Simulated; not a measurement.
BaCl, charge +1, singlet, at a GFN2-xTB geometry (such geometries of metal compounds can be far from the true shape) (core potentials on Ba).

The input:
Input:
```yaml
crystal:
  periodic: [false, false, false]
  atoms:
    - {symbol: Ba, position_ang: [-0.00000000, -0.00000000, -0.61608789]}
    - {symbol: Cl, position_ang: [0.00000000, 0.00000000, 2.02946601]}
basis:
  gaussian:
    orbitals: def2-SVP
hamiltonian:
  xc: {name: B97M-V}
total_charge: 1
```

Task: Give the number of basis functions at the level B97M-V/def2-SVP.

Result: 48

Task: Estimate the total energy that B97M-V/def2-SVP returns for this input.

Result: -485.295579 Ha
